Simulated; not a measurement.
Correlation energies from several functionals, in hartree. Species: Ce4+ [Xe]; Cr [Ar] 3d5 4s1; No+ [Rn] 5f14 7s1; Zn2+ [Ar] 3d10; Pd [Kr] 4d10. Calculated with a radial shooting solver on a logarithmic mesh with Libxc functionals: non-relativistic Kohn-Sham, PBE, spin-polarised, spherical densities, point nucleus. Every spin shell is full or empty, so the densities are truly spherical. Functionals are evaluated on that one density, not self-consistently.

functional	Ce4+	Cr	No+	Zn2+	Pd
PW92	-5.4023	-1.9372	-10.936	-2.5728	-4.3417
VWN5	-5.4252	-1.9469	-10.978	-2.5852	-4.3608
PZ	-5.4033	-1.9270	-10.949	-2.5683	-4.3395
Chachiyo	-5.3361	-1.9004	-10.826	-2.5341	-4.2824
PBE	-3.0244	-0.98345	-6.5924	-1.3592	-2.4143
PBEsol	-3.4160	-1.1357	-7.3349	-1.5542	-2.7350
LYP	-2.8308	-1.0081	-5.6243	-1.3725	-2.3159
P86	-3.4331	-1.1169	-7.3738	-1.5376	-2.7351
PW91	-3.2713	-1.0736	-7.0492	-1.4766	-2.6075
AM05	-5.0455	-1.7754	-10.361	-2.3719	-4.0378
OP (B88)	-2.7623	-0.96754	-5.5457	-1.3342	-2.2471
TPSS	-3.0262	-0.98359	-6.5871	-1.3623	-2.4162
r2SCAN	-3.0349	-1.0007	-6.6668	-1.3716	-2.4324
B95	-3.7475	-1.1539	-8.2478	-1.6308	-2.9222
Tao-Mo	-2.9290	-0.92415	-6.4748	-1.2967	-2.3294

Run times: 5 timed runs behind this took 0.24 to 0.52 s of wall time each (median 0.31 s), on one thread (processor not recorded).
